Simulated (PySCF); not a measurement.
C₂H₂BF₂N, SMILES C1=N[C@H](B1F)F.

Coordinates come from a r2SCAN-D4/def2-SVP optimisation. The structure was generated by enumeration; whether it is a known compound was not checked.

All values below come from PySCF with TDDFT-ωB97X/def2-SVPD.

Vertical excitations. Isolated molecule, no solvent.

Q: List the lowest excited states. (The exact figures need the calculation; the answer reports its results.)

A: 
```tsv
state	energy (eV)	λ (nm)	f	main pairs
S1	4.31	287	0.008	HOMO→LUMO 91 %
S2	5.91	210	0.007	HOMO−1→LUMO 86 %
S3	6.91	179	0.057	HOMO→LUMO+1 57 %, HOMO→LUMO+2 18 %, HOMO−2→LUMO 12 %
S4	7.38	168	0.080	HOMO−2→LUMO 67 %
S5	7.51	165	0.003	HOMO−1→LUMO+1 70 %, HOMO−1→LUMO+2 16 %
S6	7.93	156	0.026	HOMO−3→LUMO 72 %
S7	8.39	148	0.039	HOMO→LUMO+2 55 %, HOMO→LUMO+1 20 %
S8	8.82	141	0.049	HOMO→LUMO+3 66 %
S9	9.19	135	0.104	HOMO−2→LUMO+1 56 %, HOMO−2→LUMO+2 16 %, HOMO−1→LUMO+2 11 %
S10	9.30	133	0.038	HOMO−1→LUMO+2 43 %, HOMO−1→LUMO+1 11 %, HOMO−2→LUMO+1 10 %
T1	3.35	370	0	HOMO→LUMO 92 %
T2	4.85	255	0	HOMO−2→LUMO 60 %, HOMO−1→LUMO 21 %, HOMO−3→LUMO 10 %
T3	5.43	228	0	HOMO−1→LUMO 61 %, HOMO−2→LUMO 19 %
T4	6.19	200	0	HOMO→LUMO+1 64 %, HOMO→LUMO+2 17 %
```
Triplets are in the Tamm–Dancoff approximation, which puts them higher than full response would, so one can lie above its singlet here.
